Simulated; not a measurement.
All-electron atom: the silicon ion Si2+ in [Ne] 3s2.

Method: non-relativistic Kohn-Sham, LB94 model potential, spin-unpolarised, spherical densities, point nucleus; computed with a radial shooting solver on a logarithmic mesh with Libxc functionals.

Energy parts (eV):
kinetic: 7892.539
electron-nucleus: -18532.012
Hartree: 3343.445
(The LB94 potential has no energy functional, so no total or exchange-correlation energy is given.)

Orbitals (lengths in bohr, moments of r in powers of bohr; <r^-3> diverges for s and p1/2):
orbital  occ.  eigenvalue (eV)   <1/r>   <r^-3>
1s          2        -1844.986   13.60        -
2s          2        -172.2468   2.558        -
2p          6        -129.5666   2.481    49.63
3s          2         -33.9542  0.7217        -
3p          0         -25.8845  0.6240    4.481
3d          0         -15.8208  0.4320   0.1897
4s          0         -14.2853  0.3286        -
4f          0          -7.7037  0.1999  0.01253

The highest occupied level is 3s at -33.954 eV. The electron density at the nucleus is 1773 e/bohr^3.

The run behind this took 0.97 s on one thread (processor not recorded).
